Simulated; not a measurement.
Reactions of C₂H₆BFS (`CCSBF`).

Program: an electronic-structure code. Geometries: PBE0-D4/def2-TZVP. ΔE: electronic, gas phase. CCSD(T)/CBS is the MP2 limit (def2-TZVPP, def2-QZVPP) plus CCSD(T) − MP2 in def2-TZVPP, frozen cores. This one scheme is used for every species, atoms too. For atomizations the MP2-based limit and the directly extrapolated one differ by several kJ/mol either way, and by 10 to 25 for some Ge, Se and Sn compounds, so smaller differences from it don't rank the levels. Functionals use def2-TZVPP. No spin–orbit coupling; open shells (•) take unrestricted orbitals. Spin–orbit coupling would lower the free atoms: a little for B, C, F, S. Elements past krypton have def2 core potentials. For Sn outer-core shells are correlated without core-valence functions, so the limit isn't a true one: a few kJ/mol of doubt a bond, and 10 to 20 or more in all where bonds break to atoms. Each species was taken in one conformer, which may not be the lowest. Close contacts that the SMILES don't draw, and that count in the energies: S···B 2.15 Å in `BCC(F)S`.

| reaction | r2SCAN-D4 (kJ/mol) | HF/CBS(def2) (kJ/mol) | CCSD(T)/CBS(def2) (kJ/mol) |
| --- | --- | --- | --- |
| `CCSBF` + `OB(O)O` → `CCOB(O)O` + `FBS` | 36 | 22 | 38 |
| `CCSBF` → B• + 2 C• + F• + 6 H• + S• | 4301 | 3240 | 4266 |
| `CCSBF` + CH₄ → `CBSCC` + H–F | 134 | 146 | 123 |
| `CCSBF` → `CBSCF` | 163 | 171 | 170 |
| `CCSBF` → `BCC(F)S` | 284 | 330 | 292 |
| `CCSBF` + `N[CH2][SnH3]` → `FBN[CH2][SnH3]` + `CCS` | -57 | -68 | -59 |

Largest T1 diagnostic: 0.014, for B•.

Wall-clock times of runs on species here (2 to 14 atoms): PBE0-D4/def2-TZVPP single point (12 runs), 0.15 to 6.5 s each on 2 to 4 threads, plus one NVIDIA H100 GPU for one of the runs; CCSD(T)/def2-TZVPP single point (12 runs), 0.25 s to 12 min each on 2 to 4 threads, plus one NVIDIA H100 GPU for 2 of the runs. They ran on various AMD EPYC, Arm Neoverse and Intel Xeon processors (where recorded). Some hosts and some GPUs were shared, so the times are rough. The program was a development build.
